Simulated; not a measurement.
One start relaxed at several levels (unnamed code in def2-TZVP with def2 ECPs; the program runs unrestricted): IrO, multiplicity 2.

```xyz
2

Ir    -0.0439    -0.0199    -0.9455
O      0.0439     0.0199     0.9455
```
Charge 0, spin multiplicity 2.

Bonds are judged by distance (1.2 times the sum of covalent radii, 1.32 for bridging hydrogen, 1.5 where pieces are held stiffly; atoms across a flat four-ring of two O, N, S or halogen bridges, and doubly bridged s-block atoms, are not joined).

The multiplicity alone is fixed; the levels may sit in different spatial states. CCSD(T) was run as well and is left out as doubtful (T1 = 0.145).

| level | first stationary point | lowering from it (kcal/mol) | final structure | point group | Ir–O bonds (Å) | lowest mode (cm⁻¹) | rough cost (core-s, shared machine) |
|---|---|---|---|---|---|---|---|
| PBE | minimum | 0.0 | same bonds | C∞v | 1.681 | 927 | 80 |
| r2SCAN | minimum | 0.0 | same bonds | C∞v | 1.674 | 971 | 100 |
| B3LYP (VWN5) | minimum | 0.0 | same bonds | C∞v | 1.676 | 880 | 100 |
| PBE0 | minimum | 0.0 | same bonds | C∞v | 1.665 | 873 | 70 |

Spin–orbit coupling is left out, which matters for heavy atoms.
PBE: At this level the state lies 4.29 kcal/mol above the end found at multiplicity 4.
PBE: <S²> is 1.28 against 0.75 for a pure state, so the energy is that of a mixture of spin states.
r2SCAN: At this level the state lies 8.54 kcal/mol above the end found at multiplicity 4.
r2SCAN: <S²> is 1.44 against 0.75 for a pure state, so the energy is that of a mixture of spin states.
B3LYP (VWN5): At this level the state lies 8.42 kcal/mol above the end found at multiplicity 4.
B3LYP (VWN5): <S²> is 1.41 against 0.75 for a pure state, so the energy is that of a mixture of spin states.
PBE0: At this level the state lies 8.31 kcal/mol above the end found at multiplicity 4.
PBE0: <S²> is 1.48 against 0.75 for a pure state, so the energy is that of a mixture of spin states.
